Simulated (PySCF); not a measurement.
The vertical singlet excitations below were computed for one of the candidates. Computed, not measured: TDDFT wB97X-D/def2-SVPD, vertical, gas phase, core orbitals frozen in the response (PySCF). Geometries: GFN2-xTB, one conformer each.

| state | λ (nm) | f |
| --- | --- | --- |
| S1 | 182.1 | 0.192 |
| S2 | 181.2 | 0.015 |
| S3 | 173.9 | 0.038 |
| S4 | 172.3 | 0.037 |
| S5 | 163.0 | 0.018 |
| S6 | 159.5 | 0.013 |
| S7 | 157.8 | 0.0072 |
| S8 | 156.3 | 0.015 |

Triplets computed (Tamm–Dancoff): 4.36, 6.35, 6.67 eV.

Orbital energies (eV): HOMO-3 -11.04, HOMO-2 -10.62, HOMO-1 -10.53, HOMO -9.85, LUMO 1.11, LUMO+1 1.68, LUMO+2 2.22.

Task: Which candidate is it?
A. `FCCC(F)(F)F`
B. `O=C1C=C(Cl)C(=O)[SiH2]C1`
C. `CO[Si@@H]1C=C(F)[SiH2]O1`

Result: C. Its S1 lies at 6.81 eV; the nearest of the others has S1 at 9.71 eV. S1 is HOMO→LUMO (86%). Löwdin shares by element: HOMO carbon 68% or more, fluorine 14%, silicon 4% or more; LUMO carbon 58% or more, silicon 18% (atoms not listed hold the other 24%). At the same level the other candidates give, for their lowest levels:
- `O=C1C=C(Cl)C(=O)[SiH2]C1`: 426 nm (f 0.001); 337 nm (f 0.002); 256 nm (f 0.188); 231 nm (f 0.001); 228 nm (f 0.003); T1 2.39 eV; HOMO -9.56, LUMO -1.42 eV
- `FCCC(F)(F)F`: 128 nm (f 0.008); 124 nm (f 0.003); 120 nm (f 0.000); 118 nm (f 0.003); 113 nm (f 0.082); T1 9.42 eV; HOMO -12.09, LUMO 2.31 eV

Shape of the structure used: `[CH3:1][O:2][Si@@H:3]1[CH:4]=[C:5]([F:6])[SiH2:7][O:8]1`: C1–O2–Si3–C4 173°.

Without π bonds the low states are Rydberg-like; a valence basis with one diffuse set may place them up to an eV too high.

Timing: 3 timed runs behind this (TDDFT wB97X-D/def2-SVPD; inputs of 11 to 15 atoms) took 22 s to 2.1 min of wall time each, on one thread of Arm Neoverse N1 or Arm Neoverse V1 (where recorded). Some hosts were shared, so the times are rough.
